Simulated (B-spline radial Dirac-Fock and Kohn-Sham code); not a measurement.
# Compton profile of Ac²³⁺

System: the Ac²³⁺ ion, [Kr] 4d10 4f14 5s2 5p4.

These are calculated numbers from an atomic code on a B-spline grid; the model is the impulse approximation on relativistic Hartree-Fock (Dirac-Fock) wave functions, averaged over the configuration. pz is in atomic units of momentum; subshell profiles are per electron, for a selection of subshells; open shells are spread over both j values by their weights.

```
 pz   J total   J 3p3/2   J 4f5/2   J 4f7/2   J 5p3/2
  0     3.889    0.0395    0.0490    0.0496     0.158
0.3     3.875    0.0395    0.0490    0.0496     0.158
0.4     3.864    0.0395    0.0490    0.0496     0.158
0.5     3.850    0.0395    0.0490    0.0496     0.158
0.6     3.833    0.0395    0.0490    0.0496     0.158
0.8     3.790    0.0395    0.0490    0.0496     0.157
  1     3.736    0.0395    0.0490    0.0496     0.154
1.2     3.671    0.0395    0.0490    0.0496     0.150
1.4     3.597    0.0395    0.0490    0.0496     0.144
1.6     3.515    0.0395    0.0490    0.0496     0.136
1.8     3.427    0.0394    0.0490    0.0496     0.127
  2     3.336    0.0394    0.0490    0.0496     0.116
2.5     3.107    0.0393    0.0489    0.0495    0.0849
  3     2.896    0.0391    0.0488    0.0494    0.0558
  4     2.564    0.0385    0.0481    0.0487    0.0219
  5     2.287    0.0373    0.0462    0.0466    0.0155
  7     1.701    0.0330    0.0378    0.0379    0.0119
 10     1.018    0.0230    0.0215    0.0212   0.00242
 15    0.5092   0.00829   0.00599   0.00575   0.00145
 20    0.2885   0.00261   0.00152   0.00143  0.000520
 30    0.1150   0.00167  0.000115  0.000104  0.000108
 40   0.05511   0.00119  1.23e-05  1.05e-05  9.04e-05
 60   0.01807  0.000303    < 1e-6    < 1e-6  2.46e-05
100  0.004177  2.08e-05    < 1e-6    < 1e-6  1.65e-06
```

J(0) = 3.889. The 5s1/2 subshell gives the largest part, 12 %.

Mean momentum ⟨p⟩ by subshell (a.u.): 1s1/2 105, 2s1/2 37.2, 2p1/2 48.4, 2p3/2 39.8, 3s1/2 18.6, 3p1/2 22.1, 3p3/2 19.5, 3d3/2 23.4, 3d5/2 22.6, 4s1/2 9.91, 4p1/2 11.1, 4p3/2 10.1, 4d3/2 11.3, 4d5/2 11.0, 4f5/2 12.0, 4f7/2 11.9, 5s1/2 5.38, 5p1/2 5.86, 5p3/2 5.46.
